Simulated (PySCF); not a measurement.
# Spinor energies of Md(65+) (mendelevium, charge +65)

Start: [Kr]. Calculated with PySCF 2.14 in an uncontracted even-tempered set (15 s from 12 bohr⁻², ratio 2.8; 14 p from 16 bohr⁻², ratio 2.8; 9 d from 29 bohr⁻², ratio 2.8; 4 f from 71 bohr⁻², ratio 3): generalised Hartree-Fock with the X2C-1e Hamiltonian and a Gaussian nucleus; spin-orbit coupling (SO) screened by Boettger's factors.

```tsv
spinor shell	electrons	ε, screened SO (eV)	weight of nominal j (screened SO)	rms radius, screened SO (bohr)
1s1/2	2	-150473.3	1.000	0.0131
2s1/2	2	-32634.1	1.000	0.0533
2p1/2	2	-31696.3	1.000	0.0442
2p3/2	4	-25534.8	1.000	0.0550
3s1/2	2	-11397.4	1.000	0.135
3p1/2	2	-10982.8	1.000	0.128
3p3/2	4	-9457.9	1.000	0.148
3d3/2	4	-8848.3	1.000	0.127
3d5/2	6	-8554.1	1.000	0.132
4s1/2	2	-5397.5	1.000	0.283
4p1/2	2	-5217.5	1.000	0.274
4p3/2	4	-4707.6	1.000	0.301
```

```csv
quantity,screened SO
E (hartree),-32117.88072
M_J,0
⟨J²⟩,0.000
⟨L²⟩,0.336
⟨S²⟩,0.336
```

Breit and QED terms are absent; they matter most for the inner s and p1/2 levels.

Densities and radii are taken from the X2C orbitals without a picture-change correction, which distorts them close to the nucleus.
